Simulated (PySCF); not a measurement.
C3H7B (SMILES C=CBC), singlet, geometry from GFN2-xTB. Base run: CAMB3LYP/6-31G*, polarisability (PySCF).

The PySCF input:
```python
from pyscf import gto, scf, dft
from pyscf.prop import polarizability

mol = gto.M(
    atom='''
B    -0.67586286   -0.03076121    0.71151690
H    -1.67176280   -0.30460865    1.27091453
C     0.11832027    1.24822788    1.16417121
H     1.02112907    1.45136080    0.59475358
H     0.40572914    1.15678596    2.21164975
H    -0.51829722    2.13141427    1.11488213
C    -0.19048821   -0.94817395   -0.43979581
C     0.55902814   -0.55688161   -1.46903807
H    -0.52039925   -1.98338218   -0.44354427
H     0.83822202   -1.21777294   -2.27633723
H     0.90353203    0.46097483   -1.56192707
''',
    basis='6-31g*',
    verbose=3,
)

mf = dft.RKS(mol)
mf.xc = 'camb3lyp'
mf.kernel()
alpha = mf.Polarizability().polarizability()[2, 2]
print('alpha_zz =', alpha)
```

Problem. The base was run again with changes. Order these runs by alpha_zz (bohr³), lowest first: functional = pbe | basis = 6-31+G* | functional = lda,vwn | basis = cc-pVDZ | basis = 6-31G.

Solution. basis = 6-31G (alpha_zz (bohr³) 48.77), functional = pbe (alpha_zz (bohr³) 51.28), functional = lda,vwn (alpha_zz (bohr³) 51.81), basis = cc-pVDZ (alpha_zz (bohr³) 52.45), basis = 6-31+G* (alpha_zz (bohr³) 55.78)

Finite-field rows take the second difference of the energy in a field along z; a small field with loose convergence shows SCF noise divided by the square of the field, and a large one adds hyperpolarisability.
